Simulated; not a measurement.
input.yaml

```yaml
crystal:
  periodic: [false, false, false]
  atoms:
    - { symbol: Ge, position_ang: [-0.14836, 0.340909, 0.187746] }
    - { symbol: C, position_ang: [-0.202159, 0.424221, 2.134832] }
    - { symbol: H, position_ang: [-1.241302, 0.454341, 2.488924] }
    - { symbol: H, position_ang: [0.289143, -0.456137, 2.569758] }
    - { symbol: H, position_ang: [0.313909, 1.324655, 2.493521] }
    - { symbol: H, position_ang: [1.304481, 0.294652, -0.30812] }
    - { symbol: H, position_ang: [-0.835308, 1.573207, -0.419956] }
    - { symbol: H, position_ang: [-0.874, -0.916478, -0.314738] }
    - { symbol: H, position_ang: [1.071061, -2.867255, 0.789158] }
    - { symbol: H, position_ang: [1.562036, -3.076412, 1.327175] }
basis:
  gaussian: { orbitals: def2-SVP }
hamiltonian:
  xc: r2scanh
neb:
  order_check: false
  images: 4
  f_tol: 0.05
  max_iterations: 60
  climbing: false
  final_atoms:
    - { symbol: Ge, position_ang: [-0.0716649, -0.4269131, -0.83844185] }
    - { symbol: C, position_ang: [0.31916469, -0.15374677, 3.02873445] }
    - { symbol: H, position_ang: [-0.76849057, -0.15115405, 2.89127745] }
    - { symbol: H, position_ang: [0.55255517, -0.05124919, 4.09537555] }
    - { symbol: H, position_ang: [0.75951228, 0.68552238, 2.47819095] }
    - { symbol: H, position_ang: [1.28626728, 0.24676304, -0.62200431] }
    - { symbol: H, position_ang: [-1.17127367, 0.41735953, -0.19006144] }
    - { symbol: H, position_ang: [-0.34421632, -0.55101573, -2.34148339] }
    - { symbol: H, position_ang: [-0.05660882, -1.82241452, -0.20731563] }
    - { symbol: H, position_ang: [0.73425587, -1.0974486, 2.65402821] }
  initial_path:
    images:
      - { positions_ang: [[-0.14836, 0.340909, 0.187746], [-0.202159, 0.424221, 2.134832], [-1.241302, 0.454341, 2.488924], [0.289143, -0.456137, 2.569758], [0.313909, 1.324655, 2.493521], [1.304481, 0.294652, -0.30812], [-0.835308, 1.573207, -0.419956], [-0.874, -0.916478, -0.314738], [1.071061, -2.867255, 0.789158], [1.562036, -3.076412, 1.327175]] }
      - { positions_ang: [[-0.07766099, 0.19649124, 0.10945836], [-0.12031798, 0.26873395, 2.2013836], [-1.15145351, 0.18868842, 2.55987527], [0.46378937, -0.5565666, 2.62100033], [0.30265304, 1.2149063, 2.55634237], [1.38008917, 0.13192692, -0.38714298], [-0.75136151, 1.45182006, -0.47708573], [-0.8299628, -1.05203559, -0.39024061], [0.89094019, -2.38263603, 0.7221335], [1.13278604, -2.36562567, 1.43257592]] }
      - { positions_ang: [[-0.00696198, 0.05207347, 0.03117071], [-0.03847696, 0.11324691, 2.2679352], [-1.06160503, -0.07696416, 2.63082653], [0.63843574, -0.65699619, 2.67224265], [0.29139709, 1.1051576, 2.61916373], [1.45569733, -0.03079815, -0.46616597], [-0.66741503, 1.33043312, -0.53421546], [-0.78592561, -1.18759318, -0.46574323], [0.71081937, -1.89801706, 0.655109], [0.70353608, -1.65483935, 1.53797683]] }
      - { positions_ang: [[0.00837703, -0.10149095, -0.17406686], [0.06578778, -0.00234665, 2.44671569], [-0.96704274, -0.19806317, 2.71129722], [0.69111817, -0.57601863, 2.97736616], [0.38051774, 0.97733107, 2.61609772], [1.45205459, -0.04037595, -0.52894283], [-0.73460816, 1.09926363, -0.48823655], [-0.67996887, -1.11450073, -0.87109231], [0.48528541, -1.68904896, 0.45581427], [0.53798005, -1.25904667, 1.80334748]] }
      - { positions_ang: [[-0.03164393, -0.26420202, -0.50625435], [0.19247624, -0.07804671, 2.73772507], [-0.86776665, -0.17460861, 2.80128733], [0.62183667, -0.31363391, 3.53637086], [0.57001501, 0.83142673, 2.54714434], [1.36916093, 0.10319355, -0.57547357], [-0.95294092, 0.75831158, -0.339149], [-0.5120926, -0.83275823, -1.60628785], [0.21433829, -1.75573174, 0.12424932], [0.63611796, -1.17824763, 2.22868784]] }
      - { positions_ang: [[-0.0716649, -0.4269131, -0.83844185], [0.31916469, -0.15374677, 3.02873445], [-0.76849057, -0.15115405, 2.89127745], [0.55255517, -0.05124919, 4.09537555], [0.75951228, 0.68552238, 2.47819095], [1.28626728, 0.24676304, -0.62200431], [-1.17127367, 0.41735953, -0.19006144], [-0.34421632, -0.55101573, -2.34148339], [-0.05660882, -1.82241452, -0.20731563], [0.73425587, -1.0974486, 2.65402821]] }
```

Run as:

```bash
$ dft run input.yaml --threads 2 --pin off --max-ram 3072MiB --backend cpu --events-out ev --progress --plain --runs-dir out
```

Hardware: 2 threads of Arm Neoverse V1, on a shared host.

Question: Roughly how long does this run take, and how much memory?

Answer: 100 s, with a peak of 0.18 GiB, for 10 band iterations.
